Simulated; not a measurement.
Reactions of C$_{2}$H$_{7}$FGaNO, SMILES `CC(F)[O][GaH][NH2]`.

Computed with an electronic-structure code on PBE0-D4/def2-TZVP structures; ΔE is electronic, products minus reactants. CCSD(T)/CBS is the MP2 limit (def2-TZVPP, def2-QZVPP) plus CCSD(T) − MP2 in def2-TZVPP, frozen cores. This one scheme is used for every species, atoms too. For atomizations the MP2-based limit and the directly extrapolated one differ by several kJ/mol either way, and by 10 to 25 for some Ge, Se and Sn compounds, so smaller differences from it don't rank the levels. No spin–orbit coupling; open shells (•) take unrestricted orbitals. Spin–orbit coupling would lower the free atoms: a little for C, F, O; clearly for Ga. For Ga, Se outer-core shells are correlated without core-valence functions, so the limit isn't a true one: a few kJ/mol of doubt a bond, and 10 to 20 or more in all where bonds break to atoms. Scalar relativity is left out up to krypton. Each species was taken in one conformer, which may not be the lowest.

(1) Order these by ΔE at CCSD(T)/CBS, lowest first. (Estimate.)
A. `CC(F)[O][GaH][NH2]` + `O[SiH3]` → `[NH2][GaH][O][SiH3]` + `CC(O)F`
B. `CC(F)[O][GaH][NH2]` + H₂Se → `[NH2][GaH][SeH]` + `CC(O)F`
C. `CC(F)[O][GaH][NH2]` + NH₃ → `[NH2][GaH][NH2]` + `CC(O)F`
D. `CC(F)[O][GaH][NH2]` + `OC(F)F` → `CC(F)OC(F)F` + `[NH2][GaH][OH]`
E. `CC(F)[O][GaH][NH2]` + H₂ → `[NH2][GaH2]` + `CC(O)F`
F. `CC(F)[O][GaH][NH2]` → 2 C• + F• + Ga• + 7 H• + N• + O•

Largest T1 diagnostic: 0.014, for `[NH2][GaH2]`.

Answers

(1) B (-43.0 kJ/mol), A (-15.4 kJ/mol), D (+13.5 kJ/mol), C (+26.7 kJ/mol), E (+47.3 kJ/mol), F (+4731.3 kJ/mol).

Wall times of runs on species here (2 to 13 atoms): PBE0-D4/def2-TZVPP single point (13 runs), 0.05 to 10 s each on 2 to 4 threads, plus one NVIDIA H100 GPU for 2 of the runs; PBE0-D4/def2-TZVP vibrational analysis (12 runs), 0.15 s to 3.9 min each on 2 to 4 threads, plus one NVIDIA H100 GPU for one of the runs. They ran on various AMD EPYC, Arm Neoverse and Intel Xeon processors (where recorded). Some hosts and some GPUs were shared with other jobs. The program was a development build.
